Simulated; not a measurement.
A set of 12 reactions (substitution), with CCSD(T)/CBS values in kJ/mol:

```csv
reaction,ΔE
`N=CCCl` + `[SiH3][TeH]` → `N=C[Te][SiH3]` + `CCl`,2.2
`CC(O)(O)O` + H–F → `OC(O)(O)F` + CH₄,-5.0
`BCSC[SiH3]` + H₂S → `[SiH3]CSCS` + BH₃,63.6
`C[O][GeH]([F])[F]` + `N=C(N)O` → `C/N=C(\N)O` + `[OH][GeH]([F])[F]`,-37.9
`C=N[CH](F)[GeH3]` + `O[SiH3]` → `C=NC(F)O[SiH3]` + GeH₄,-0.6
`CCOC` + `[OH][Ti]([F])([F])[F]` → `CC[O][Ti]([F])([F])[F]` + CH₃OH,-5.9
`CC(C)(C)[N]=[Nb]([CH3])([F])[Cl]` + `[NH2][InH2]` → `CC(C)(C)[NH][InH2]` + `[CH3][Nb](=[NH])([F])[Cl]`,39.0
`BCSC[SiH3]` + `C#CO` → `C#COC[SiH3]` + `BCS`,58.1
`CC1CCC(=O)O1` + `[OH][AlH][CH2]F` → `C[O][AlH][CH2]F` + `O=C1CCCO1`,79.1
`BCC1CO1` + `BO` → `BOC1CO1` + `BC`,32.0
`C=C[SiH2][SnH3]` + HBr → `C=CBr` + `[SiH3][SnH3]`,50.9
`CC([SiH3])C=N` + `NBO` → `N=COBN` + `CC[SiH3]`,-0.1
```

Isolated molecules relaxed with PBE0-D4/def2-TZVP; ΔE leaves out vibrations. CCSD(T)/CBS is the MP2 limit (def2-TZVPP, def2-QZVPP) plus CCSD(T) − MP2 in def2-TZVPP, frozen cores. This one scheme is used for every species. DFT in def2-TZVPP. Elements past krypton have def2 core potentials. For Br, Ge, In, Nb, Sn, Te, Ti outer-core shells are correlated without core-valence functions, which leaves a few kJ/mol of doubt a bond. Scalar relativity is left out up to krypton. One conformer a species, not always the lowest.

Give the mean, mean absolute and largest difference (level minus CCSD(T)/CBS, kJ/mol) for: PBE-D4, r2SCAN-D4, PBE0-D4, ωB97M-V, B2PLYP, r2SCAN, PBE0, CCSD/def2-TZVPP, CCSD(T)/def2-TZVPP, HF/def2-QZVPP, MP2/def2-QZVPP, SCS-MP2/def2-QZVPP, MP2/CBS(def2), CCSD/CBS(def2). (An estimate is asked.)

The calculation gave: 
```
             level  mean  mean absolute  largest
            PBE-D4  -4.5            5.5    -15.2
         r2SCAN-D4  -4.7            6.6    -22.7
           PBE0-D4  -2.8            4.6    -15.0
           ωB97M-V  -2.5            5.8    -16.8
            B2PLYP  -3.8            5.7    -15.9
            r2SCAN  -5.0            7.0    -23.8
              PBE0  -3.6            6.0    -18.4
   CCSD/def2-TZVPP  -1.2            4.1     -9.3
CCSD(T)/def2-TZVPP  -1.6            2.8     -7.5
     HF/def2-QZVPP  -6.2           12.8    -32.0
    MP2/def2-QZVPP   2.6            4.7     17.0
SCS-MP2/def2-QZVPP   0.4            2.4     13.6
     MP2/CBS(def2)   3.3            5.7     16.4
    CCSD/CBS(def2)   0.4            1.4      5.3
```

The largest T1 diagnostic in the set is 0.023, for `[OH][Ti]([F])([F])[F]` (customary mark 0.02).

CCSD(T)/CBS is a level of theory with its own doubt, and the functionals carry their triple-zeta basis error, so these figures describe this set and don't rank the functionals.

Wall-clock times of runs on species here (2 to 21 atoms): PBE-D4/def2-TZVPP single point (47 runs), 0.2 to 6 s each on 2 to 8 threads, plus one NVIDIA H100 GPU for 3 of the runs; B97M-V/def2-TZVPP single point (38 runs), 0.45 to 19 s each on 2 to 8 threads, plus one NVIDIA H100 GPU for 3 of the runs; MP2/def2-QZVPP single point (35 runs), 4.3 to 52 s each on 2 to 8 threads, plus one NVIDIA H100 GPU for 3 of the runs; PBE0-D4/def2-TZVP vibrational analysis (36 runs), 1.2 s to 5.2 min each on 2 to 8 threads, plus one NVIDIA H100 GPU for one of the runs. They ran on various AMD EPYC, Arm Neoverse and Intel Xeon processors (where recorded). Some hosts and some GPUs were shared, and the program was a development build.
